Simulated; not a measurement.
Input file:

```yaml
crystal:
  periodic: [false, false, false]
  atoms:
    - { symbol: S, position_ang: [-0.6969, 1.214, 1.9752] }
    - { symbol: C, position_ang: [0.47, 0.7991, 0.7394] }
    - { symbol: C, position_ang: [0.198, -0.1916, -0.1122] }
    - { symbol: B, position_ang: [0.7465, -1.0544, -1.2485] }
    - { symbol: "N", position_ang: [-0.6593, -1.2546, -0.6056] }
    - { symbol: H, position_ang: [-1.3519, 2.1991, 1.0909] }
    - { symbol: H, position_ang: [-0.22619, 0.71512, 3.17267] }
    - { symbol: H, position_ang: [1.5098, -1.3587, -2.0638] }
    - { symbol: H, position_ang: [-1.5654, -1.7402, -0.4829] }
basis:
  gaussian: { orbitals: def2-SVP }
hamiltonian:
  xc: b3lyp
relax:
  f_tol: 0.02
  max_steps: 50
```

Launched with:

```bash
$ dft run input.yaml --threads 2 --pin off --max-ram 3072MiB --backend cpu --events-out ev --progress --plain --runs-dir out
```

Hardware: 2 threads of AMD EPYC 7R43 64-Core Processor (Zen 3), with other jobs on the host.

Task: Roughly how long does this run take, and how much memory?

Result: 3.3 min, with a peak of 0.21 GiB, for 48 ionic steps.
